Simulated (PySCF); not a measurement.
Spin states and ions at one geometry of [Bi(NCO)4]−

PySCF 2.14.0, RKS BP86, Bi def2-SVP with ECP60, N def2-SVP, C def2-SVP, O def2-SVP; non-relativistic Hamiltonian with scalar-relativistic core potentials where named; density fitting; no spin-orbit coupling; singlets restricted, open shells unrestricted. The geometry is relaxed for charge -1, singlet, vacuum (a saddle point, kept by symmetry):

```xyz
13

Bi    0.0000    0.0000    0.0000
N     2.2787   -0.5844    0.0000
C     3.3952   -0.0951    0.0000
O     4.5155    0.3335    0.0000
N     0.5844    2.2787    0.0000
C     0.0951    3.3952    0.0000
O    -0.3335    4.5155    0.0000
N    -2.2787    0.5844    0.0000
C    -3.3952    0.0951    0.0000
O    -4.5155   -0.3335    0.0000
N    -0.5844   -2.2787    0.0000
C    -0.0951   -3.3952    0.0000
O     0.3335   -4.5155    0.0000
```

Energies count from the relaxed state; an electron taken off or put on is at rest in vacuum. Charges and spins are Mulliken's.

```tsv
state	energy (eV)	spin squared	charge on Bi1 (e)	spin on Bi1 (e)	dipole about the centre of mass (D)
charge -1, singlet, vacuum	0.00	0.00	1.07	0.00	0.00
charge 0, doublet, vacuum	4.85	0.75	1.19	0.00	0.01
```

Question: What does the state charge -1, triplet, vacuum give?

Answer: energy (eV) 1.42, spin squared 2.00, charge on Bi1 (e) 0.81, spin on Bi1 (e) 0.91, dipole about the centre of mass (D) 0.00.

With an electron taken off (doublet) the charges change, summed by element, by Bi +0.12 e, N +0.14 e, C +0.35 e, O +0.39 e. The vertical ionisation energy is 4.85 eV, against −ε(HOMO) = 2.68 eV of the relaxed state. The level lies 2.2 eV too high, as is usual for semilocal functionals and global hybrids, which keep a self-interaction error.

Open shells may have lower solutions than those found. The basis has no diffuse functions, which an anion needs.

Run times: 4 timed runs behind this (inputs of 13 atoms) took 11 s to 2.4 min of wall time each, on 4 threads of Arm Neoverse V1. The hosts were shared with other jobs, which can slow a run.
